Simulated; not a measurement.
Values are calculated unless marked as measured or tabulated.
U3+, 89 electrons, occupied as [Rn] 5f3.

Level of theory: scalar-relativistic Kohn-Sham, LDA (Slater exchange, Perdew-Wang correlation), spin-polarised, spherical densities, finite nucleus; open shells are filled with parallel spins first (spin-orbit coupling, left out, can overturn this in heavy ions); Fermi nuclear charge, rms radius 5.8571 fm (a radial shooting solver on a logarithmic mesh with Libxc functionals).

Energy parts (hartree):
part                       energy
total                 -27946.1691
kinetic                32808.6641
electron-nucleus      -70632.2021
Hartree                10334.6432
exchange-correlation    -457.2743

Orbitals (lengths in bohr, moments of r in powers of bohr; r(max) is where P^2 peaks):
orbital  occ.  eigenvalue (hartree)    r(max)   <1/r>       <r^4>      <r^2>
1s up       1             -4257.663  0.008138   122.4   1.965e-07  0.0002623
1s down     1             -4257.663  0.008138   122.4   1.965e-07  0.0002623
2s up       1             -796.9215   0.04835   28.87  0.00002690   0.003918
2s down     1             -796.9211   0.04835   28.87  0.00002690   0.003918
2p up       3             -663.0417   0.04128   24.15  0.00002443   0.003498
2p down     3             -663.0413   0.04128   24.15  0.00002443   0.003498
3s up       1             -201.8410    0.1368   10.65   0.0009493    0.02509
3s down     1             -201.8315    0.1368   10.65   0.0009493    0.02509
3p up       3             -164.6537    0.1395   9.315    0.001130    0.02687
3p down     3             -164.6439    0.1395   9.316    0.001130    0.02687
3d up       5             -132.2052    0.1140   8.646   0.0008717    0.02237
3d down     5             -132.1974    0.1140   8.646   0.0008717    0.02237
4s up       1             -52.02148    0.3046   4.649     0.01922     0.1159
4s down     1             -52.01427    0.3046   4.648     0.01922     0.1159
4p up       3             -39.86277    0.3255   4.091     0.02667     0.1353
4p down     3             -39.85614    0.3255   4.091     0.02666     0.1352
4d up       5             -27.57882    0.3286   3.696     0.03354     0.1476
4d down     5             -27.57159    0.3286   3.696     0.03352     0.1476
4f up       7             -14.54957    0.2851   3.353     0.03879     0.1473
4f down     7             -14.53935    0.2852   3.353     0.03871     0.1472
5s up       1             -12.23498    0.6331   2.098      0.3475     0.4977
5s down     1             -12.20112    0.6327   2.101      0.3458     0.4966
5p up       3              -8.46686    0.7037   1.809      0.5748     0.6341
5p down     3              -8.42314    0.7030   1.813      0.5713     0.6322
5d up       5              -4.49713    0.7973   1.497       1.193     0.8880
5d down     5              -4.44284    0.7959   1.500       1.187     0.8850
5f up       3              -0.97850     1.061  0.9420       11.18      2.375
5f down     0              -0.92201     1.060  0.9332       12.28      2.461
6s up       1              -2.62307     1.346  0.9012       8.078      2.383
6s down     1              -2.56501     1.348  0.8971       8.239      2.403
6p up       3              -1.70115     1.602  0.7265       18.13      3.532
6p down     3              -1.65474     1.608  0.7196       18.81      3.591

The highest occupied level is 5f up at -26.626 eV. The density falls to 0.001 e/bohr^3 at r = 3.59 bohr. The electron density at the nucleus is 6.736e+06 e/bohr^3 (large components only). For comparison, the ionisation energy in NIST's Atomic Spectra Database is 37 eV (measured). In exact Kohn-Sham theory the highest level is minus the ionisation energy, but local and semilocal functionals leave it too shallow, through self-interaction and a potential that decays too fast; potentials with the right tail come closer. Spin moment in Bohr magnetons: 3.

Time and hardware: the calculation behind this took 0.34 s (wall time) on one thread (processor not recorded).
